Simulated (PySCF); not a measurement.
C4H12Sn, charge +2, singlet, geometry from GFN2-xTB of the parent state (such geometries of metal compounds can be far from the true shape) (a state made from the parent by changing its charge) (all electrons, no relativity); PySCF with B3LYP/STO-3G.

Input for PySCF:
```python
from pyscf import gto, scf, dft

mol = gto.M(
    atom='''
C    -0.327347   -1.518834   -1.549445
Sn   -0.000000   -0.000000    0.000000
C    -0.053430    1.996137   -0.909602
C    -1.575570   -0.153808    1.519446
C     1.956347   -0.323495    0.939602
H    -1.290480   -1.374051   -2.024837
H    -0.304138   -2.512462   -1.117299
H     0.442887   -1.457328   -2.309408
H     0.106731    2.759911   -0.157550
H    -1.014042    2.173271   -1.379105
H     0.719324    2.089994   -1.663676
H    -2.550192    0.003538    1.072300
H    -1.563850   -1.134872    1.979838
H    -1.429419    0.590178    2.293855
H     2.000575   -1.306120    1.394658
H     2.747599   -0.250987    0.202548
H     2.135005    0.418930    1.708675
''',
    basis='sto-3g',
    charge=2,
    spin=0,
    verbose=4,
)

mf = dft.RKS(mol)
mf.xc = 'b3lyp'
mf.kernel()
```

What the program printed (banner, timings and long lists left out):

```
PySCF version 2.14.0

[INPUT] verbose = 4
[INPUT] num. atoms = 17
[INPUT] num. electrons = 84
[INPUT] charge = 2
[INPUT] spin (= nelec alpha-beta = 2S) = 0
[INPUT] symmetry False subgroup None
[INPUT] Mole.unit = angstrom
[INPUT] Symbol           X                Y                Z      unit          X                Y                Z       unit  Magmom
[...]
nuclear repulsion = 510.132801687584
number of shells = 35
number of NR pGTOs = 177
number of NR cGTOs = 59
basis = sto-3g
ecp = {}

******** <class 'pyscf.dft.rks.RKS'> ********
method = RKS
initial guess = minao
damping factor = 0
level_shift factor = 0
DIIS = <class 'pyscf.scf.diis.CDIIS'>
diis_start_cycle = 1
diis_space = 8
diis_damp = 0
SCF conv_tol = 1e-09
SCF conv_tol_grad = None
SCF max_cycles = 50
direct_scf = True
direct_scf_tol = 1e-13
XC library pyscf.dft.libxc version 7.1.2
    S. Lehtola, C. Steigemann, M. J. T. Oliveira, and M. A. L. Marques,  SoftwareX 7, 1–5 (2018)
XC functionals = b3lyp
    P. J. Stephens, F. J. Devlin, C. F. Chabalowski, and M. J. Frisch,  J. Phys. Chem. 98, 11623 (1994)
radial grids:
    Treutler-Ahlrichs [JCP 102, 346 (1995); DOI:10.1063/1.469408] (M4) radial grids

becke partition: Becke, JCP 88, 2547 (1988); DOI:10.1063/1.454033
pruning grids: <function nwchem_prune>
grids dens level: 3
symmetrized grids: False
atomic radii adjust function: <function treutler_atomic_radii_adjust>
small_rho_cutoff = 0
Set gradient conv threshold to 3.16228e-05
Initial guess from minao.
tot grids = 196128
init E= -6106.5529180139

WARN: HOMO -0.555565569550941 == LUMO -0.555565468143083

cycle= 1 E= -6122.22443944823  delta_E= -15.7  |g|= 0.411  |ddm|= 4.58
[...]
cycle= 2 E= -6122.00086005924  delta_E= 0.224  |g|= 0.807  |ddm|= 2.48
[...]
cycle= 3 E= -6122.29009707571  delta_E= -0.289  |g|= 0.266  |ddm|=  2.1
[...]
cycle= 4 E= -6122.28327284559  delta_E= 0.00682  |g|= 0.29  |ddm|= 1.26
[...]
cycle= 5 E= -6122.30284271467  delta_E= -0.0196  |g|= 0.224  |ddm|= 0.868
[...]
cycle= 6 E= -6122.32796436224  delta_E= -0.0251  |g|= 0.0412  |ddm|= 0.559
[...]
cycle= 7 E= -6122.32782435135  delta_E= 0.00014  |g|= 0.0454  |ddm|= 0.139
[...]
cycle= 8 E= -6122.32863818929  delta_E= -0.000814  |g|= 0.02  |ddm|= 0.0535
[...]
cycle= 9 E= -6122.32882486149  delta_E= -0.000187  |g|= 0.00586  |ddm|= 0.0325
[...]
cycle= 10 E= -6122.32884145  delta_E= -1.66e-05  |g|= 0.0011  |ddm|= 0.0146
[...]
cycle= 11 E= -6122.32884210699  delta_E= -6.57e-07  |g|= 0.000129  |ddm|= 0.00279
[...]
cycle= 12 E= -6122.32884211213  delta_E= -5.13e-09  |g|= 7.11e-05  |ddm|= 0.000205
[...]
cycle= 13 E= -6122.32884211476  delta_E= -2.64e-09  |g|= 6.91e-06  |ddm|= 0.000143
[...]
cycle= 14 E= -6122.32884211474  delta_E= 2.82e-11  |g|= 9.35e-07  |ddm|= 1.67e-05
[...]
Extra cycle  E= -6122.32884211471  delta_E= 2.18e-11  |g|= 4.79e-06  |ddm|= 1.35e-05
converged SCF energy = -6122.32884211471
```
